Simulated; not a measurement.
Al5+, configuration [He] 2s2 2p4. Calculated with a radial shooting solver on a logarithmic mesh with Libxc functionals: scalar-relativistic Kohn-Sham, PBE, spin-polarised, spherical densities, point nucleus; open shells are filled with parallel spins first.

Local quantities along the radius. ELF = 1/(1 + alpha^2) is the electron localisation function; alpha = (tau - tau_W)/tau_unif compares the Pauli kinetic energy density with that of the uniform gas (summed over spins). tau is taken from the large components.

r (bohr)    ELF     alpha
0.004705  1.000  0.006599
0.005747  1.000  0.006801
0.007019  1.000  0.007076
0.008505  1.000  0.007429
0.01039   1.000  0.007917
0.01269   1.000  0.008572
0.0155    1.000  0.009460
0.01893   1.000   0.01069
0.02312   1.000   0.01241
0.02824   1.000   0.01493
0.03421   1.000   0.01855
0.04179   0.999   0.02445
0.05104   0.999   0.03431
0.06234   0.997   0.05190
0.07614   0.993   0.08581
0.093     0.976    0.1568
0.1136    0.909    0.3167
0.1376    0.696    0.6615
0.1681    0.353     1.354
0.2053    0.191     2.058
0.2508    0.229     1.836
0.3063    0.461     1.082
0.3741    0.723    0.6197
0.457     0.842    0.4336
0.5537    0.874    0.3789
0.6763    0.863    0.3981
0.826     0.797    0.5041
1.009     0.622    0.7793
1.232     0.306     1.507
1.505     0.065     3.787
1.838     0.006     12.98

On this mesh the ELF has minima near r = 0.23 bohr, which separate the shells, and maxima near 0.55 (0.87).

Run time: the run behind this needed 0.1 s of wall time on one thread (processor not recorded).
